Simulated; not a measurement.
Results of a calculation; reference values are marked as such.
All-electron atom: Bh3+ in [Rn] 5f14 6d2 7s2 (not the ground configuration).

Level of theory: Dirac Kohn-Sham, exchange-only B88, spin-unpolarised, spherical densities, finite nucleus; open shells fill j = l - 1/2 first; Fermi nuclear charge, rms radius 5.97 fm (estimated from 0.836 A^(1/3) + 0.57 fm) (a radial shooting solver on a logarithmic mesh with Libxc functionals).

Energy parts (eV):
| part | energy |
|---|---|
| total | -1137069.32 |
| kinetic | 1547390.54 |
| electron-nucleus | -3075770.04 |
| Hartree | 408599.03 |
| exchange | -17288.86 |

Orbitals (lengths in bohr, moments of r in powers of bohr; r(max) is where P^2 peaks):
| orbital | occ. | eigenvalue (eV) | r(max) |
|---|---|---|---|
| 1s1/2 | 2 | -169290.4 | 0.005945 |
| 2s1/2 | 2 | -33667.46 | 0.03779 |
| 2p1/2 | 2 | -32728.63 | 0.02538 |
| 2p3/2 | 4 | -24336.42 | 0.03651 |
| 3s1/2 | 2 | -8918.563 | 0.1081 |
| 3p1/2 | 2 | -8466.834 | 0.09874 |
| 3p3/2 | 4 | -6459.274 | 0.1204 |
| 3d3/2 | 4 | -5750.313 | 0.09141 |
| 3d5/2 | 6 | -5387.917 | 0.09684 |
| 4s1/2 | 2 | -2495.881 | 0.2393 |
| 4p1/2 | 2 | -2278.748 | 0.2338 |
| 4p3/2 | 4 | -1717.588 | 0.2739 |
| 4d3/2 | 4 | -1377.767 | 0.2601 |
| 4d5/2 | 6 | -1282.886 | 0.2707 |
| 4f5/2 | 6 | -835.6107 | 0.2230 |
| 4f7/2 | 8 | -808.2601 | 0.2275 |
| 5s1/2 | 2 | -634.8974 | 0.4804 |
| 5p1/2 | 2 | -540.7219 | 0.4866 |
| 5p3/2 | 4 | -386.3380 | 0.5640 |
| 5d3/2 | 4 | -248.8997 | 0.5882 |
| 5d5/2 | 6 | -226.5447 | 0.6112 |
| 6s1/2 | 2 | -127.8980 | 0.9778 |
| 6p1/2 | 2 | -96.6505 | 1.038 |
| 5f5/2 | 6 | -69.1037 | 0.6805 |
| 6p3/2 | 4 | -68.3569 | 1.240 |
| 5f7/2 | 8 | -65.0022 | 0.6946 |
| 6d3/2 | 2 | -33.6565 | 1.536 |
| 7s1/2 | 2 | -31.9764 | 2.236 |
| 6d5/2 | 0 | -31.3921 | 1.619 |

The highest occupied level is 7s1/2 at -31.976 eV. The electron density at the nucleus is 2.245e+07 e/bohr^3. The density falls to 0.001 e/bohr^3 at r = 3.93 bohr.

Time and hardware: the calculation behind this took 0.22 s of wall time on one thread (processor not recorded).
